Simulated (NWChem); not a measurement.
|  | SMILES | formula | geometry optimised at |
|---|---|---|---|
| A | [NH2][Al]([NH2])[OH] | AlN2H5O | PBE0/def2-SVP |
| B | Cl/C=C\[SiH3] | C2H5ClSi | PBE0/def2-SVP |
| C | [NH2][Ga]([NH2])[OH] | GaN2H5O | PBE0/def2-SVP |
| D | B(N)(N)O | BN2H5O | PBE0/def2-SVP |

Task: Rank by static isotropic polarisability, lowest first, as NWChem gives it at PBE/def2-SVPD. Flexible species stand in one conformer each, which need not be the lowest.

Result: D (39.1 bohr³), A (49.0 bohr³), C (52.0 bohr³), B (69.8 bohr³)
